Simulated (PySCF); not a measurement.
Isomers of [C7H6F3O]+ (charge +1), one GFN2-xTB conformer each. Single-point energies are computed at PBE0/pcSseg-1 (PySCF, gas phase, no added dispersion term), electronic only.

| SMILES | GFN2-xTB relative energy (kJ/mol) |
| --- | --- |
| Cc1cccc(C(F)(F)F)[o+]1 | 0.0 |
| Cc1c[o+]cc(C(F)(F)F)c1 | 0.3 |

Task: What does PBE0/pcSseg-1 give for the same structures?

Result: 
| SMILES | PBE0/pcSseg-1 E (Eh) | PBE0/pcSseg-1 (kJ/mol) | GFN2-xTB (kJ/mol) | point group |
| --- | --- | --- | --- | --- |
| Cc1cccc(C(F)(F)F)[o+]1 | -644.08744 | 0.0 | 0.0 | near Cs |
| Cc1c[o+]cc(C(F)(F)F)c1 | -644.08292 | 11.9 | 0.3 | C1 |

Both levels put the same isomer lowest. Neighbours under 21 kJ/mol apart (Cc1cccc(C(F)(F)F)[o+]1 and Cc1c[o+]cc(C(F)(F)F)c1) can change places with a better method, another conformer or zero-point energy.

Task: Which frontier levels and rotational constants go with these structures?

Result: 
```
                SMILES  HOMO (eV, PBE0/pcSseg-1)  LUMO (eV)       A, B, C (MHz)
Cc1cccc(C(F)(F)F)[o+]1                    -13.65      -7.98  2052, 797.1, 640.5
Cc1c[o+]cc(C(F)(F)F)c1                    -13.71      -8.16  2108, 741.4, 608.7
```

Cost: of two timed runs behind this (PBE0/pcSseg-1 NMR shielding; inputs of 17 atoms), the shorter took 41 s of wall time and the longer 46 s, on one thread of Arm Neoverse V1 (where recorded). Some hosts were shared with other jobs, which can slow a run.
